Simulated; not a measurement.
Values are calculated unless marked as measured or tabulated.
Ce, configuration [Xe] 4f1 5d1 6s2.

Level of theory: Dirac Kohn-Sham, exchange-only PBE, spin-unpolarised, spherical densities, point nucleus; open shells fill j = l - 1/2 first (a radial shooting solver on a logarithmic mesh with Libxc functionals).

Energy parts (Ry):
| part | energy |
|---|---|
| total | -17724.1212 |
| kinetic | 19023.2984 |
| electron-nucleus | -43184.3576 |
| Hartree | 6850.6835 |
| exchange | -413.7455 |

Orbitals (lengths in bohr, moments of r in powers of bohr; <r^-3> diverges for s and p1/2; r(max) is where P^2 peaks):
orbital  occ.  eigenvalue (Ry)  <r^-3>   r(max)   <1/r>  small-component weight
1s1/2       2        -2957.309       -  0.01574   63.36                4.61e-02
2s1/2       2        -473.2329       -  0.08921   14.93                1.00e-02
2p1/2       2        -446.7825       -  0.06798   14.92                1.00e-02
2p3/2       4        -413.9537    7087  0.07323   13.51                9.44e-03
3s1/2       2        -101.8163       -   0.2548   5.389                3.07e-03
3p1/2       2        -90.62087       -   0.2416   5.301                3.01e-03
3p3/2       4        -84.17045    1430   0.2530   4.951                2.84e-03
3d3/2       4        -64.60432   234.5   0.2033   4.817                2.72e-03
3d5/2       6        -63.21902   213.2   0.2065   4.728                2.67e-03
4s1/2       2        -20.52557       -   0.5934   2.234                9.46e-04
4p1/2       2        -16.36932       -   0.6027   2.129                8.79e-04
4p3/2       4        -14.98310   308.3   0.6271   2.014                8.25e-04
4d3/2       4         -8.16305   41.93   0.6479   1.796                6.80e-04
4d5/2       6         -7.92031   37.77   0.6559   1.768                6.66e-04
5s1/2       2         -2.90319       -    1.372  0.8758                2.10e-04
5p1/2       2         -1.77244       -    1.500  0.7717                1.67e-04
5p3/2       4         -1.57120   44.31    1.568  0.7303                1.52e-04
4f5/2       1         -0.32633   4.275   0.7066   1.209                3.40e-04
4f7/2       0         -0.30213   4.154   0.7113   1.197                3.34e-04
6s1/2       2         -0.22961       -    3.753  0.2827                2.43e-05
5d3/2       1         -0.17526   2.510    2.167  0.4449                5.86e-05
5d5/2       0         -0.16119   2.191    2.210  0.4332                5.57e-05
6p1/2       0         -0.07637       -    4.989  0.1982                1.12e-05
6p3/2       0         -0.06610   2.210    5.330  0.1856                9.79e-06

The highest occupied level is 5d3/2 at -2.385 eV. The configuration is held as typed, so some empty levels lie below it. Summed over all electrons, <r^2> = 96.98 bohr^2, which gives a Langevin (diamagnetic) susceptibility term of -76.8 x 10^-6 cm^3/mol.

Run on one thread of a shared host, so times are rough (Arm Neoverse N1): 0.25 s of CPU time, 0.25 s wall, 14 iterations on 2728 mesh points.
